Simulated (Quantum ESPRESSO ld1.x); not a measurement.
Species: Cf4+. Configuration: [Rn] 5f8. Method: Dirac Kohn-Sham, BLYP, spin-unpolarised, spherical densities, point nucleus; open shells are shared between the two j in proportion to 2j + 1; computed with ld1.x of Quantum ESPRESSO 7.5.

Spin-orbit splittings of the eigenvalues, e(l+1/2) - e(l-1/2), with zeta = 2 splitting/(2l+1) and mean radii in bohr:

2p: occ. 6; splitting (eV) 5274; zeta (eV) 3516; <r> j=l-1/2 0.04098; <r> j=l+1/2 0.05209
3p: occ. 6; splitting (eV) 1236; zeta (eV) 823.7; <r> j=l-1/2 0.1249; <r> j=l+1/2 0.1448
3d: occ. 10; splitting (eV) 240.6; zeta (eV) 96.25; <r> j=l-1/2 0.1244; <r> j=l+1/2 0.1301
4p: occ. 6; splitting (eV) 332.4; zeta (eV) 221.6; <r> j=l-1/2 0.2858; <r> j=l+1/2 0.3240
4d: occ. 10; splitting (eV) 59.54; zeta (eV) 23.81; <r> j=l-1/2 0.3183; <r> j=l+1/2 0.3293
4f: occ. 14; splitting (eV) 16.32; zeta (eV) 4.663; <r> j=l-1/2 0.3131; <r> j=l+1/2 0.3185
5p: occ. 6; splitting (eV) 84.80; zeta (eV) 56.54; <r> j=l-1/2 0.6081; <r> j=l+1/2 0.6882
5d: occ. 10; splitting (eV) 12.66; zeta (eV) 5.066; <r> j=l-1/2 0.7546; <r> j=l+1/2 0.7817
5f: occ. 8; splitting (eV) 1.850; zeta (eV) 0.5287; <r> j=l-1/2 1.071; <r> j=l+1/2 1.097
6p: occ. 6; splitting (eV) 14.85; zeta (eV) 9.900; <r> j=l-1/2 1.398; <r> j=l+1/2 1.618

Cost: the calculation behind this took 1 s (wall time) on one thread of Intel Xeon at 2.6 GHz. The host was shared with other jobs.
